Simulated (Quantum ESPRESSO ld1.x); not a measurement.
Q: The table gives one normalised radial function P(r) = r R(r) (large component) of Fr3+ in [Hg] 6p3 7p1 (r in bohr). Calculated with ld1.x of Quantum ESPRESSO 7.5: Dirac Kohn-Sham, PW91, spin-unpolarised, spherical densities, point nucleus; open shells fill j = l - 1/2 first.

r,P
0.0007944,0.0028
0.0009323,0.0032
0.001094,0.0037
0.001284,0.0043
0.001507,0.0051
0.001768,0.0060
0.002075,0.0070
0.002435,0.0083
0.002857,0.0099
0.003353,0.0117
0.003935,0.0140
0.004617,0.0167
0.005419,0.0199
0.006359,0.0238
0.007462,0.0283
0.008757,0.0335
0.01028,0.0394
0.01206,0.0459
0.01415,0.0528
0.01661,0.0596
0.01949,0.0658
0.02287,0.0704
0.02684,0.0721
0.0315,0.0695
0.03696,0.0610
0.04337,0.0454
0.0509,0.0221
0.05973,-0.0080
0.07009,-0.0417
0.08226,-0.0734
0.09576,-0.0946
0.1124,-0.0993
0.1319,-0.0794
0.1548,-0.0339
0.1816,0.0297
0.2131,0.0941
0.2501,0.1361
0.2935,0.1348
0.3444,0.0815
0.4042,-0.0131
0.4743,-0.1188
0.5566,-0.1953
0.6532,-0.2074
0.7665,-0.1400
0.8995,-0.0066
1.056,0.1528
1.239,0.2849
1.454,0.3411
1.706,0.2919
2.002,0.1376
2.349,-0.0884
2.757,-0.3269
3.235,-0.5134
3.797,-0.6017
4.455,-0.5700
5.228,-0.4401
6.136,-0.2817
7.2,-0.1494
8.449,-0.0604
9.915,-0.0183
11.64,-0.0041
13.65,-0.0007

Which n and l does it have? It may be an empty orbital.

A: n = 7, l = 1: the number of nodes gives n - l - 1 = 5, the rise at small r points to l (for j = l - 1/2 the large component starts as r^gamma with gamma = sqrt(l^2 - (Z/c)^2) = 0.77 and the r^(l+1) term takes over further out; the orbital of l - 1 with the same j starts with the same power, but with a larger coefficient, and does not steepen), and the extent must fit the shell. The curve is that of 7p1/2; the two j differ most near the nucleus, where j = l - 1/2 has the larger amplitude, and in heavy atoms j = l - 1/2 is also the more compact. 7p1/2: eigenvalue -17.184 eV, 5 radial nodes at r = 0.0574, 0.169, 0.396, 0.906, 2.21 bohr, <r> = 4.13 bohr, 90 % of the charge inside 5.77 bohr.

The calculation behind this needed 0.92 s of wall time on one thread (processor not recorded).
